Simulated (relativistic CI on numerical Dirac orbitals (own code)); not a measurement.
# Slater and spin-orbit integrals, Bk42+

Calculated at this level of theory: Dirac-Coulomb-Breit CI, orbitals from a KLI potential per configuration, model QED, unscaled Slater integrals (own radial code, finite nucleus).

Slater integrals F^k, G^k are unscaled and averaged over j, outside the closed core [Ar] 3d10; ζ comes from projecting the Hamiltonian with its Breit term on Σ l·s of the shell.

- 4s2 4p6 4d10 4f9: F^2(4f,4f) = 360010, F^4(4f,4f) = 235260, F^6(4f,4f) = 172240, ζ(4f) = 40407 cm⁻¹; <r>(4f) = 0.293, <r^2>(4f) = 0.09802 (bohr units).
- 4s2 4p6 4d9 4f10: ζ(4d) = 202720, F^2(4f,4f) = 359510, F^4(4f,4f) = 234910, F^6(4f,4f) = 171970, F^2(4d,4f) = 322410, F^4(4d,4f) = 209370, G^1(4d,4f) = 332970, G^3(4d,4f) = 228510, G^5(4d,4f) = 167530, ζ(4f) = 40145 cm⁻¹; <r>(4d) = 0.3115, <r^2>(4d) = 0.1112, <r>(4f) = 0.2933, <r^2>(4f) = 0.09826 (bohr units).
- 4s2 4p6 4d10 4f7 5s2: F^2(4f,4f) = 365070, F^4(4f,4f) = 238770, F^6(4f,4f) = 174880, ζ(4f) = 41663 cm⁻¹; <r>(4f) = 0.2896, <r^2>(4f) = 0.09565 (bohr units).

Averages of the first 7 configurations, taken without configuration mixing, which lowers the lowest level and can move excited configurations by several eV; other configurations of the list can lie among them:

| Configuration | Parity | States | Average energy above the lowest level (eV) |
| --- | --- | --- | --- |
| 4s2 4p6 4d10 4f9 | odd | 2002 | 51.2 |
| 4s2 4p6 4d9 4f10 | even | 10010 | 452.6 |
| 4s2 4p6 4d10 4f7 5s2 | odd | 3432 | 735.5 |
| 4s2 4p5 4d10 4f10 | odd | 6006 | 894.5 |
| 4s 4p6 4d10 4f10 | even | 2002 | 1305.1 |
| 4p6 4d10 4f11 | odd | 364 | 2562.8 |
| 4p6 4d10 4f10 5s | even | 2002 | 2899.0 |

The run behind this took 2 s of wall time on one thread (processor not recorded).
